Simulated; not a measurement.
Reactions of CH8O2Si2 (`C[SiH](O)[SiH2]O`).

Isolated molecules relaxed with PBE0-D4/def2-TZVP; ΔE leaves out vibrations. CCSD(T)/CBS adds triple-zeta CCSD(T) − MP2 to the extrapolated MP2 energy (def2 sets, frozen cores). This one scheme is used for every species. DFT in def2-TZVPP. No spin–orbit coupling; open shells (•) take unrestricted orbitals. One conformer a species, not always the lowest.

```
                                                       reaction  PBE-D4 (kcal/mol)  B2PLYP (kcal/mol)  MP2/CBS(def2) (kcal/mol)
         `C[SiH](O)[SiH2]O` + `OBF` → `O[SiH2]OBF` + `C[SiH2]O`              -21.9              -30.0                     -30.4
                         `C[SiH](O)[SiH2]O` → `OC[SiH2][SiH2]O`               45.7               48.8                      51.5
            `C[SiH](O)[SiH2]O` + PH₃ → `C[SiH](O)P` + `O[SiH3]`               -6.4               -8.1                     -10.0
                         `C[SiH](O)[SiH2]O` → `CO[SiH2]O[SiH3]`               -3.3              -11.7                      -9.6
               `C[SiH](O)[SiH2]O` → `[CH3]`• + `O[SiH][SiH2]O`•               89.3               88.8                      96.7
                       `C[SiH](O)[SiH2]O` → `C[Si](O)(O)[SiH3]`               -6.7               -6.5                      -6.5
           `C[SiH](O)[SiH2]O` + HCl → `C[SiH](Cl)[SiH2]O` + H₂O               -5.0               -2.7                      -5.4
`C[SiH](O)[SiH2]O` + `OC(F)Cl` → `C[SiH](O)O` + `O[SiH2]C(F)Cl`              -29.6              -36.6                     -39.8
            `C[SiH](O)[SiH2]O` + NH₃ → `C[SiH](N)[SiH2]O` + H₂O                9.5               11.7                      10.0
      `C[SiH](O)[SiH2]O` → `[CH2]` (triplet) + `O[SiH2][SiH2]O`              117.4              113.2                     119.2
```

(1) Give the CCSD(T)/CBS values in the same order. (Best estimate.)

Largest T1 diagnostic: 0.015, for `O[SiH][SiH2]O`•.

Results:

(1) The program gave: -28.8, 49.1, -8.3, -9.7, 93.3, -6.9, -4.2, -37.3, 10.3, 115.7 kcal/mol.

Wall times of runs on species here (2 to 14 atoms): PBE-D4/def2-TZVPP single point (22 runs), 0.25 to 4.3 s each on 2 to 4 threads, plus one NVIDIA H100 GPU for one of the runs; PBE0-D4/def2-TZVPP single point (22 runs), 0.2 to 5 s each on 2 to 4 threads, plus one NVIDIA H100 GPU for one of the runs; CCSD(T)/def2-TZVPP single point (22 runs), 0.25 s to 6.7 min each on 2 to 4 threads, plus one NVIDIA H100 GPU for 2 of the runs; PBE0-D4/def2-TZVP vibrational analysis (16 runs), 0.8 s to 3.7 min each on 2 to 4 threads. They ran on various AMD EPYC, Arm Neoverse and Intel Xeon processors (where recorded). Some hosts and some GPUs were shared, and the program was a development build.
